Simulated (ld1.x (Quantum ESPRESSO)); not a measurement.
# technetium: excitation energies, all-electron against PAW

* Element: technetium
* Generator: ld1.x (Quantum ESPRESSO) 7.5
* Type: PAW
* Functional: LDA (PZ)
* Relativity: scalar-relativistic
* Frozen core: [Ar] 3d10
* Valence charge: 15
* Reference configuration: 4s2 4p6 4d5 5s2 5p0
* Partial waves: 4s (bound): rcut 1.35, rcutus 1.50 bohr; 5s (bound): rcut 1.35, rcutus 1.50 bohr; 4p (bound): rcut 1.55, rcutus 1.80 bohr; 5p (bound, empty): rcut 1.55, rcutus 1.80 bohr; 4d (bound): rcut 1.70, rcutus 2.25 bohr; 4d channel at 0.05 Ry: rcut 1.70, rcutus 2.25 bohr
* Local potential: all-electron potential smoothed inside 1.20 bohr (lloc = -1)
* Core correction: Bessel-smoothed model core, default radius (core density twice the valence density)
* Augmentation charge: BESSEL, radius 1.30 bohr

Energies are relative to the spin-unpolarised reference configuration 4s2 4p6 4d5 5s2 5p0; without spin polarisation the order of configurations can differ from experiment. Spin-polarised rows fill each open shell by Hund’s rule, majority spin first.

Its overlap operator is not positive definite in a basis up to 400 Ry (lowest eigenvalue p -0.09), so the file is unfit for use: the generalised eigenproblem breaks down once the basis is large enough, and its test numbers describe a broken file.

```
               valence configuration  charge  ΔE all-electron (eV)  error AE − PS (meV)
                 4s2 4p6 4d5 5s1 5p0      +1                 8.432                  0.0
                 4s2 4p6 4d5 5s0 5p0      +2                23.634                 +2.0
                 4s2 4p6 4d4 5s0 5p0      +3                52.562                  +44
                 4s2 4p6 4d3 5s0 5p0      +4                94.794                 +500
                 4s2 4p5 4d5 5s2 5p0      +1                51.564                 -8.2
                 4s2 4p6 4d4 5s2 5p1       0                 6.603                  +53
               4s2 4p6 4d5 5s1.5 5p0    +0.5                 3.407                 -0.2
4s2 4p6 4d5 5s2 5p0 (spin-polarised)       0                -3.495                  +41
4s2 4p6 4d5 5s1 5p0 (spin-polarised)      +1                 3.832                  +50
```

Levels in the configuration 4s2 4p5 4d5 5s2 5p0:

```csv
level,all-electron (eV),pseudo (eV)
4s,-86.517,-86.430
4p,-58.151,-58.107
4d,-18.100,-18.040
5s,-13.124,-13.124
```

The ghost test of this file was not conclusive.

Time and hardware: the calculation behind this needed 2.3 s (wall time) on one thread (processor not recorded).
